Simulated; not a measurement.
Mean bond length (Å) of eight silicon and germanium compounds: PBE-D3(BJ) beside B3LYP-D3(BJ), computed with an electronic-structure code for isolated molecules in the bases named; differences from unrounded values. The eight are the first of their class met in an unordered collection, after screening for sound electronic states; none was chosen by its value. Each level has its own optimised geometry.

```tsv
molecule	basis	B3LYP-D3(BJ)	PBE-D3(BJ)	difference
C3H5FOSi, SMILES F[Si@H]1C=CCO1	def2-SVP	1.391	1.400	0.008
C3H9FSi2, SMILES F/C=C(/[SiH3])C[SiH3]	def2-SVP	1.444	1.454	0.009
Si(H)(Br)(NH2)2 (BrH₅N₂Si), SMILES N[SiH](Br)N	def2-SVP	1.406	1.415	0.009
C₃H₁₀ClNSi, SMILES CN[C@@H](C)[SiH2]Cl	def2-SVP	1.344	1.352	0.007
FH3O2SeSi, SMILES O[Si](O)(F)[SeH]	def2-SVP	1.513	1.523	0.010
Si(F)(Cl)(OMe)(NH2) (CH5ClFNOSi), SMILES CO[Si](N)(F)Cl	def2-SVP	1.377	1.386	0.009
Si(Me)2(OH)2 (C2H8O2Si), SMILES C[Si](O)(C)O	def2-SVP	1.302	1.310	0.008
GeHFBr₂, SMILES [F][GeH]([Br])[Br]	def2-SVP	1.965	1.973	0.008
```

PBE-D3(BJ) lies below B3LYP-D3(BJ) in 0 and above it in 8 of the eight; the mean signed difference is 0.009 and the largest 0.010 Å.
